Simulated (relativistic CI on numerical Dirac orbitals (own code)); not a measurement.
## Level scheme of Np III

These numbers are calculated, not measured: Dirac-Coulomb-Breit CI, KLI orbitals optimised for each configuration, QED by a radiative potential, valence Slater integrals scaled by 0.85, P86 correlation energy added to each configuration (own radial code, finite nucleus).

CI space (outside the closed core [Rn]): 5f5, 5f4 7s, 5f4 6d, 5f3 6d 7s, 5f3 7s2, 5f4 8s. Levels of other configurations are missing.

```tsv
No.	Configuration	Term	J	E (cm⁻¹)	%	Next component (%)	Landé g
1	5f4(5I) 6d	6L	11/2	0.0	83	15 4K	0.643
2	5f4(5I) 6d	6K	9/2	3052.9	80	17 4I	0.588
3	5f4(5I) 6d	6L	13/2	3256.8	90	9 4K	0.863
4	5f4(5I) 6d	6K	11/2	5947.9	87	11 4I	0.855
5	5f5	6H°	5/2	6007.4	79	17 4G°	0.357
6	5f4(5I) 6d	6I	7/2	6359.8	51	25 5f4 7s 6I	0.504
7	5f4(5I) 6d	6L	15/2	6493.7	92	4 4K	1.003
8	5f4(5I) 6d	6G	5/2	7504.0	37	32 4G	0.774
9	5f5	6H°	7/2	8114.6	87	11 4G°	0.847
10	5f4(5I) 6d	6G	3/2	8169.4	78	18 4F	0.092
11	5f4(5I) 7s	6I	7/2	8358.5	50	18 5f4 6d 4H	0.569
12	5f4(5I) 7s	6I	9/2	8542.3	41	33 5f4 6d 6I	0.835
13	5f4(5I) 6d	6K	13/2	8630.5	82	9 4L	1.000
14	5f4(5I) 6d	6G	7/2	9569.2	38	18 4G	0.910
15	5f4(5I) 6d	6L	17/2	9590.7	86	8 4M	1.094
16	5f4(5I) 6d	4H	9/2	9850.7	27	21 6I	0.919
17	5f5	6H°	9/2	10227.6	91	5 4G°	1.069
18	5f4(5I) 6d	6H	5/2	10383.0	57	19 6G	0.483
19	5f4(5I) 6d	6I	9/2	10826.7	31	14 5f4 7s 6I	0.916
20	5f4(5I) 6d	6K	15/2	11144.7	72	19 4L	1.085
21	5f4(5I) 6d	6I	11/2	11194.3	46	38 5f4 7s 6I	1.028
22	5f4(5I) 6d	6H	7/2	11449.9	38	26 4H	0.856
23	5f4(3H) 6d	4K	11/2	11507.1	20	18 4I	0.960
24	5f5	6F°	3/2	11943.0	77	12 4F°	0.999
25	5f5	6F°	1/2	12003.4	88	11 4D°	-0.579
26	5f5	6F°	5/2	12180.7	63	17 4F°	1.209
27	5f4(5I) 6d	4L	13/2	12201.2	69	11 2K	0.862
28	5f5	6H°	11/2	12221.3	90	5 4I°	1.187
29	5f4(5I) 7s	4I	9/2	12486.6	42	26 6I	0.831
30	5f4(5I) 6d	6L	19/2	12608.0	77	14 4M	1.159
```

Energies count from the lowest computed level; ° marks odd parity. Percentages are summed over parent terms; the parents shown are those of the largest component, closed shells are left out there.

The mean weight of the leading LS term, summed over parents, in these 30 levels is 65 %, and that of the leading jj configuration (from the same eigenvectors) 40 %, so LS coupling describes them better.

Correlation outside the listed configurations is missing or only estimated: errors of thousands of cm⁻¹ between configurations and terms are usual at this charge. Rates and lifetimes follow the computed energies and can be off by large factors. The fine structure of a lone outer electron comes out too small, for d and f at times inverted, and misplaced configurations move strength between like terms. The computed lowest level isn't the tabulated ground level, which NIST ASD gives as 5f5 6H°5/2.

LS names give the leading component of a level, which can be under half, so a name can repeat, a term be missing and a line seem to break the LS rules.

The run behind this took 1.8 s (wall time) on one thread (processor not recorded).
